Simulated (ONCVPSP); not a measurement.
**Pseudopotentials across the periodic table**

Generated with ld1.x 7.5 (TM, RRKJ, ultrasoft, PAW), atompaw 4.2 or ONCVPSP 4.0.1. The cutoff is in Ry: for ld1.x and atompaw files where the sum of valence levels is converged to 10 mRy in a Bessel basis, for ONCV files where the hardest occupied wave has 1 mHa per electron of residual kinetic energy. The error is the largest all-electron minus pseudo excitation energy over each file’s own four to seven test configurations (ionisations up to +4, promotions, holes and added fractions of an electron), all of which were solved. The labels leave out finer settings (local radius, basis sizes, second energies), which also bear on the numbers. Spin-polarised tests are not counted. The rows are a selection from randomly drawn settings: files with unsolved tests, undetermined cutoffs or missed reference levels are left out.

A true bound ghost makes a file unfit for plane-wave use even where its test errors are small: the radial tests pick states by their node count and pass the ghost by.

| element | potential | cutoff (Ry) | largest error (meV) | bound ghosts |
| --- | --- | --- | --- | --- |
| Mg | ONCV, PBEsol, scalar-relativistic, rc 2.40/2.95 (sp), local s, core correction no, reference 3s1 3p1, qcut 2.4/3.2, projectors 0/3 | 8 | +18 | none |
| Ba | ONCV, LDA (Perdew-Zunger), scalar-relativistic, rc 2.60/2.05/2.80/2.75 (spdf), local smoothed, core correction yes, reference 5s2 5p6, qcut 5.9/3.5/3.8/4.7, projectors 2/3/2/2 | 73 | +2.3 | none |
| Pr | ONCV, LDA (Perdew-Wang 92), scalar-relativistic, rc 2.15/1.85/3.75/2.80 (spdf), local smoothed, core correction yes, reference 5s2 5p6 5d1 6s2, qcut 4.5/3.8/4.4/4.6, projectors 2/2/2/2 | 69 | -283 | none |
| W | ONCV, PBE, scalar-relativistic, rc 1.60/2.05/2.45 (spd), local smoothed, core correction no, reference 5s2 5p6 5d4 6s1 6p1, qcut 8.5/6.4/7.5, projectors 3/2/1 | 49 | +1.9 | none |
| Pt | ONCV, PBEsol, fully relativistic, rc 1.68/1.74/2.44 (spd), local smoothed, core correction yes, reference 5s2 5p6 5d9 6s1, qcut 7.6/8.5/6.8, projectors 2/2/2 | 40 | -683 | none |

(1) Fill in the row for Cd: ONCV, PBE, scalar-relativistic, rc 1.18/1.14/1.22 (spd), local smoothed, core correction no, reference 4s2 4p6 4d10 5s2, qcut 9.7/10/12.7, projectors 2/1/3.

(2) Fill in the row for Nb: ONCV, PBE, scalar-relativistic, rc 2.00/1.60/1.60 (spd), local d, core correction no, reference 4s2 4p6 4d3 5s2, qcut 6.6/9/6.3, projectors 2/2/0.

(3) Fill in the row for Cm: ONCV, PW91, fully relativistic, rc 1.90/2.70/3.25/1.25 (spdf), local smoothed, core correction yes, reference 5f7 6s2 6p6 6d1.5 7s1.5, qcut 5.5/5.2/4.7/11.1, projectors 2/2/2/2.

Results:

(1) cutoff 82 Ry, largest error -48 meV, bound ghosts: none.

(2) cutoff 50 Ry, largest error -10 meV, bound ghosts: p.

(3) cutoff 114 Ry, largest error -1.2 meV, bound ghosts: s.

Cost: 8 timed runs behind this needed 2.3 to 12 s of wall time each (median 5 s), on one thread (processor not recorded).
